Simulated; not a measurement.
Reactions of `CB(C)CN`.

Program: an electronic-structure code. Geometries: PBE0-D4/def2-TZVP. ΔE: electronic, gas phase. CBS: MP2 limit from def2 TZ/QZ plus the TZ coupled-cluster correction, frozen cores. This one scheme is used for every species. Functionals use def2-TZVPP. Open shells (•) are unrestricted, without spin–orbit coupling. def2 core potentials past Kr. For Ga, Sb outer-core shells are correlated without core-valence functions, which leaves a few kJ/mol of doubt a bond. Scalar relativity is left out up to krypton. One conformer a species, not always the lowest. Close contacts that the SMILES don't draw, and that count in the energies: Ga···S 2.62 Å in `S[CH2][GaH2]`; S···Ga 2.67 Å in `[CH3][GaH][CH2]S`.

```tsv
reaction	r2SCAN-D4 (kJ/mol)
`CB(C)CN` + `S[CH2][GaH2]` → `[CH3][GaH][CH2]S` + `CBCN`	23
`CB(C)CN` → `C[B]C`• + `[CH2]N`•	370
`CB(C)CN` + H₂O → `CB(O)CN` + CH₄	-140
`CB(C)CN` + H₂ → `CBC` + CH₃NH₂	-10
`CB(C)CN` + `[OH][SbH2]` → `NC[O][SbH2]` + `CBC`	50
`CB(C)CN` → `CBCN` + `[CH2]` (triplet)	468
`CB(C)CN` + H–F → `CB(C)F` + CH₃NH₂	-156
`CB(C)CN` + H₂O → `CB(C)CO` + NH₃	10
`CB(C)CN` + `C#CNC` → `C#CN(C)CN` + `CBC`	36
`CB(C)CN` + `[NH2][Al]([Cl])[Cl]` → `C[NH][Al]([Cl])[Cl]` + `CBCN`	97
```

Q: Give the CCSD(T)/CBS values in the same order. (An estimate is asked.)

A: the program gave: 16, 407, -134, -13, 53, 487, -146, 17, 36, 95 kJ/mol.

Largest T1 diagnostic: 0.016, for `[CH2]N`•.

Wall-clock times of runs on species here (2 to 15 atoms): PBE0-D4/def2-TZVPP single point (23 runs), 0.05 to 4.8 s each; PBE0-D4/def2-TZVP vibrational analysis (20 runs), 0.15 s to 3.2 min each. They ran on 2 to 4 threads of various AMD EPYC and Arm Neoverse processors (where recorded). Some hosts were shared, and the program was a development build.
